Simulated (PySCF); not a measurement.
A species of formula C4H5BCl2 has this rotational fingerprint, computed with PBE0-D3(BJ)/def2-SVP geometry optimisation, gas phase (PySCF):

- Rotational constants: A = 2820, B = 740.2, C = 590.9 MHz
- Dipole components: |μa| = 3.07 D, |μb| = 0.38 D, |μc| = 0.04 D
- Inertial defect: -6.80 u·Å²
- κ: -0.87

Question: Which structure is it? (One computed conformer of each.)
A. `[BH2:1][C@H:2]1[CH2:3][C:4]([Cl:5])=[C:6]1[Cl:7]` with H–B1–C2–C3 -144° and 41°
B. `[CH3:1][C:2]1=[CH:3][C@H:4]1[B:5]([Cl:6])[Cl:7]` with C3–C4–B5–Cl6 -153°
C. `[CH2:1]=[CH:2]/[CH:3]=[CH:4]\[B:5]([Cl:6])[Cl:7]` with C1–C2–C3–C4 179°
D. `CCC#CB(Cl)Cl`

Answer: D. It is CCC#CB(Cl)Cl, an asymmetric top. The candidates at the same level (rigid rotor, commonest isotopes):

```
            SMILES  A (MHz)  B (MHz)  C (MHz)  μa (D)  μb (D)  μc (D)  Δ (u·Å²)  point group           rotor
      CCC#CB(Cl)Cl     2820    740.2    590.9    3.07    0.38    0.04     -6.80      near Cs  asymmetric top
   C=C/C=C\B(Cl)Cl     3359    903.5    712.6    2.44    0.78    0.01     -0.65      near Cs  asymmetric top
CC1=C[C@H]1B(Cl)Cl     2577     1120    934.6    2.52    0.43    0.12   -106.70           C1  asymmetric top
B[C@H]1CC(Cl)=C1Cl     2227     1445    913.2    0.63    1.54    0.61    -23.34           C1  asymmetric top
```

`C=C/C=C\B(Cl)Cl` has B 22 % too high; `B[C@H]1CC(Cl)=C1Cl` has B 95 % too high; `CC1=C[C@H]1B(Cl)Cl` has C 58 % too high. No structure here is proved a minimum.

Cost: 4 timed runs behind this (PBE0-D3(BJ)/def2-SVP geometry optimisation; inputs of 12 atoms) needed 46 s to 2.4 min of wall time each, on one thread of various Arm Neoverse and Intel Xeon processors. The hosts were shared, so the times are rough.
